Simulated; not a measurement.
Reactions of `S=C[SiH2]S`.

Gas-phase electronic energies from the program, PBE0-D4/def2-TZVP geometries. CCSD(T)/CBS is the MP2 limit (def2-TZVPP, def2-QZVPP) plus CCSD(T) − MP2 in def2-TZVPP, frozen cores. This one scheme is used for every species. Functionals use def2-TZVPP. For Ga, Se outer-core shells are correlated without core-valence functions, which leaves a few kJ/mol of doubt a bond. Scalar relativity is left out up to krypton. One conformer a species, not always the lowest. Close contacts that the SMILES don't draw, and that count in the energies: S···Al 2.50 Å in `N[SiH2][AlH][SiH2]S`.

```csv
reaction,CCSD(T)/CBS(def2) (kJ/mol)
`S=C[SiH2]S` + `C#CC` → `CC#CC=S` + `[SiH3]S`,5
`S=C[SiH2]S` + `N[SiH2][AlH2]` → `N[SiH2][AlH][SiH2]S` + `C=S`,-23
`S=C[SiH2]S` + `CO[SiH2][SeH]` → `CO[SiH2]S` + `S=C[SiH2][SeH]`,?
`S=C[SiH2]S` + `FCC(=S)S` → `FCC(=S)[SiH2]S` + `S=CS`,-6
`S=C[SiH2]S` + `[NH2][Ga]([NH2])[F]` → `F[SiH2]C=S` + `[NH2][Ga]([NH2])[SH]`,?
`S=C[SiH2]S` + `O[SiH](F)F` → `F[SiH](F)O[SiH2]S` + `C=S`,-109
`S=C[SiH2]S` + `O[SiH3]` → `[SiH3]O[SiH2]S` + `C=S`,?
`S=C[SiH2]S` + `C[O][AlH2]` → `[AlH2][O][SiH2]S` + `CC=S`,-205
`S=C[SiH2]S` + `CN(C)C` → `CN(C)[SiH2]S` + `CC=S`,-98
`S=C[SiH2]S` + `CCC` → `CCC[SiH2]S` + `C=S`,6
```

Fill in the missing values. (Estimate.)

The program gave: `S=C[SiH2]S` + `CO[SiH2][SeH]` → `CO[SiH2]S` + `S=C[SiH2][SeH]`: -0.2 kJ/mol; `S=C[SiH2]S` + `[NH2][Ga]([NH2])[F]` → `F[SiH2]C=S` + `[NH2][Ga]([NH2])[SH]`: -73.4 kJ/mol; `S=C[SiH2]S` + `O[SiH3]` → `[SiH3]O[SiH2]S` + `C=S`: -114.9 kJ/mol.

Largest T1 diagnostic: 0.018, for `S=CS`.

Wall times of runs on species here (4 to 15 atoms): PBE0-D4/def2-TZVPP single point (27 runs), 0.6 to 4.9 s each on 2 to 4 threads, plus one NVIDIA H100 GPU for one of the runs; PBE0-D4/def2-TZVP vibrational analysis (22 runs), 12 s to 3.9 min each on 2 to 4 threads, plus one NVIDIA H100 GPU for one of the runs. They ran on various AMD EPYC, Arm Neoverse and Intel Xeon processors (where recorded). Some hosts and some GPUs were shared with other jobs. The program was a development build.
